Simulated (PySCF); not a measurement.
# Substituent chemical shifts

Parent skeleton `[CH3:1][SiH2:2][SiH2:3][CH2:4][Cl:5]`; one hydrogen on atom 2 is replaced by X. Hydrogens on one atom are averaged.

Theoretical values (PySCF 2.14.0 with density-fitted response routines): shieldings: GIAO PBE0/pcSseg-1, GFN2-xTB structure. One conformer, one averaged value for each set of equivalent atoms, no relativistic terms, no solvent model.

Scale: ¹³C and ²⁹Si and ¹H vs TMS; ³⁵Cl against HCl (reference shieldings calculated alike).

Question: Order these by the shift of C1, most shielded first.
A. X = iPr
B. X = 2-furyl
C. X = OC2H5
D. X = CH2CN

Answer: A (-8.1 ppm), D (-5.2 ppm), B (-2.7 ppm), C (-0.4 ppm).

Question: Order these by the shift of Si2, most shielded first.
A. X = 2-furyl
B. X = isopropenyl
C. X = CHO
D. X = COCH3
E. X = CH2OCH3
F. X = OC2H5

Answer: D (-57.7 ppm), A (-53.9 ppm), C (-41.0 ppm), B (-38.9 ppm), E (-29.4 ppm), F (-3.6 ppm).

Question: Order these by the shift of H(Si2), most shielded first.
A. X = CH2CN
B. X = isopropenyl
C. X = OC2H5
D. X = COCH3

Answer: D (4.23 ppm), A (4.59 ppm), B (4.79 ppm), C (5.68 ppm).

Cost: 9 timed runs behind this (PBE0/pcSseg-1 NMR shielding; inputs of 16 to 23 atoms) needed 26 s to 1.9 min of wall time each (median 93 s), on one thread of various AMD EPYC, Arm Neoverse and Intel Xeon processors. The hosts were shared with other jobs.
